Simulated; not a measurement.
The numbers below are computed, except where a source is named.
Correlation energies from several functionals, in hartree. Species: Sr2+ [Kr]; Am [Rn] 5f7 7s2; Cu+ [Ar] 3d10; Rn [Rn]. Code: a radial shooting solver on a logarithmic mesh with Libxc functionals. Model: non-relativistic Kohn-Sham, PBE, spin-polarised, spherical densities, point nucleus. Every spin shell is full or empty, so the densities are truly spherical. Functionals are evaluated on that one density, not self-consistently.

| functional | Sr2+ | Am | Cu+ | Rn |
|---|---|---|---|---|
| PW92 | -3.3794 | -10.017 | -2.5138 | -8.9914 |
| Wigner | -1.9264 | -5.0428 | -1.4921 | -4.6459 |
| PBEsol | -2.0723 | -6.6658 | -1.5187 | -5.9524 |
| P86 | -2.0652 | -6.7025 | -1.5020 | -5.9824 |
| PW91 | -1.9713 | -6.3962 | -1.4399 | -5.7063 |
| AM05 | -3.1271 | -9.4709 | -2.3143 | -8.4811 |
| OP (B88) | -1.7388 | -5.0639 | -1.3063 | -4.5787 |
| TPSS | -1.8192 | -5.9702 | -1.3293 | -5.3212 |
| r2SCAN | -1.8209 | -6.0531 | -1.3474 | -5.3655 |
| B95 | -2.1996 | -7.4560 | -1.5851 | -6.6063 |

Run times: 4 timed runs behind this took 0.2 to 0.37 s of wall time each, on one thread (processor not recorded).
